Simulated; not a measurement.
Species: Fr. Configuration: [Xe] 4f14 5d10 6s1 6p6 7s1 7p1 (not the ground configuration).

Method: scalar-relativistic Kohn-Sham, PBEsol, spin-polarised, spherical densities, finite nucleus; open shells are filled with parallel spins first (spin-orbit coupling, left out, can overturn this in heavy ions); Fermi nuclear charge, rms radius 5.6951 fm; computed with a radial shooting solver on a logarithmic mesh with Libxc functionals.

Energy parts (eV):
part                       energy
total                  -659635.15
kinetic                 758681.26
electron-nucleus      -1655905.59
Hartree                 249053.46
exchange-correlation    -11464.29

Orbitals (lengths in bohr, moments of r in powers of bohr):
| orbital | occ. | eigenvalue (eV) | <r^4> |
|---|---|---|---|
| 1s up | 1 | -101282.5 | 2.627e-07 |
| 1s down | 1 | -101282.4 | 2.627e-07 |
| 2s up | 1 | -18536.83 | 0.00003694 |
| 2s down | 1 | -18536.80 | 0.00003694 |
| 2p up | 3 | -15680.67 | 0.00003195 |
| 2p down | 3 | -15680.64 | 0.00003195 |
| 3s up | 1 | -4577.894 | 0.001312 |
| 3s down | 1 | -4577.857 | 0.001312 |
| 3p up | 3 | -3772.505 | 0.001507 |
| 3p down | 3 | -3772.468 | 0.001507 |
| 3d up | 5 | -3010.806 | 0.001158 |
| 3d down | 5 | -3010.771 | 0.001158 |
| 4s up | 1 | -1112.463 | 0.02750 |
| 4s down | 1 | -1112.407 | 0.02750 |
| 4p up | 3 | -848.6965 | 0.03742 |
| 4p down | 3 | -848.6335 | 0.03742 |
| 4d up | 5 | -562.2965 | 0.04841 |
| 4d down | 5 | -562.2256 | 0.04840 |
| 4f up | 7 | -251.3264 | 0.06421 |
| 4f down | 7 | -251.2518 | 0.06418 |
| 5s up | 1 | -228.5361 | 0.5590 |
| 5s down | 1 | -228.4009 | 0.5579 |
| 5p up | 3 | -150.4899 | 0.9414 |
| 5p down | 3 | -150.3162 | 0.9366 |
| 5d up | 5 | -64.5069 | 2.301 |
| 5d down | 5 | -64.1549 | 2.272 |
| 6s up | 1 | -34.4506 | 16.15 |
| 6s down | 0 | -33.5779 | 16.31 |
| 6p up | 3 | -17.2537 | 41.64 |
| 6p down | 3 | -16.4924 | 41.94 |
| 7s up | 1 | -4.2505 | 908.4 |
| 7p up | 1 | -1.8186 | 3149 |

The highest occupied level is 7p up at -1.819 eV. The configuration is held as typed, so some empty levels lie below it. Spin moment in Bohr magnetons: 3. The spin density at the nucleus is 793.7 e/bohr^3 (1s 2.2, 2s 0.7, 3s 0.3, 4s -0.2, 5s -0.3, 6s 711.9, 7s 79.1).

The calculation behind this took 0.4 s of wall time on one thread (processor not recorded).
